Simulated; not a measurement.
Reactions of `CCC(C)N`.

Isolated molecules relaxed with PBE0-D4/def2-TZVP; ΔE leaves out vibrations. CBS: MP2 limit from def2 TZ/QZ plus the TZ coupled-cluster correction, frozen cores. This one scheme is used for every species. Functionals use def2-TZVPP. Triplets are unrestricted, without spin–orbit coupling. For Br, Se outer-core shells are correlated without core-valence functions, which leaves a few kJ/mol of doubt a bond. Scalar relativity is left out up to krypton. One conformer a species, not always the lowest.

| reaction | CCSD(T)/CBS(def2) (kcal/mol) |
| --- | --- |
| `CCC(C)N` + `[F][Al]([Cl])[SeH]` → `C[Se][Al]([F])[Cl]` + `CC(C)N` | 1.7 |
| `CCC(C)N` + NH₃ → `CC(N)CN` + CH₄ | 5.8 |
| `CCC(C)N` + CH₃NH₂ → `CNC(C)N` + `CC` | ? |
| `CCC(C)N` + H₂O → `CCC(C)O` + NH₃ | 1.6 |
| `CCC(C)N` + `CC(N)=O` → `CCCC(N)=O` + `CCN` | 2.5 |
| `CCC(C)N` + `N[SiH3]` → `CCN[SiH3]` + `CCN` | ? |
| `CCC(C)N` + `CB(O)Br` → `COB(C)Br` + `CCCN` | 15.2 |
| `CCC(C)N` → `[CH2]` (triplet) + `CCCN` | 106.7 |
| `CCC(C)N` + H–F → `CC(N)F` + `CC` | ? |
| `CCC(C)N` + H₂ → `CCCN` + CH₄ | -13.6 |

**Question.** Fill in the missing values. (Best estimate.)

**Answer.** The program gave: `CCC(C)N` + CH₃NH₂ → `CNC(C)N` + `CC`: +1.6 kcal/mol; `CCC(C)N` + `N[SiH3]` → `CCN[SiH3]` + `CCN`: +10.4 kcal/mol; `CCC(C)N` + H–F → `CC(N)F` + `CC`: +1.1 kcal/mol.

Largest T1 diagnostic: 0.014, for `CC(N)=O`.

Wall times of runs on species here: PBE0-D4/def2-TZVP vibrational analysis (24 runs), 0.15 s to 5.1 min each. They ran on 2 to 4 threads of various AMD EPYC, Arm Neoverse and Intel Xeon processors (where recorded), plus one NVIDIA H100 GPU for one of the runs. Some shared hosts and GPUs; development build.
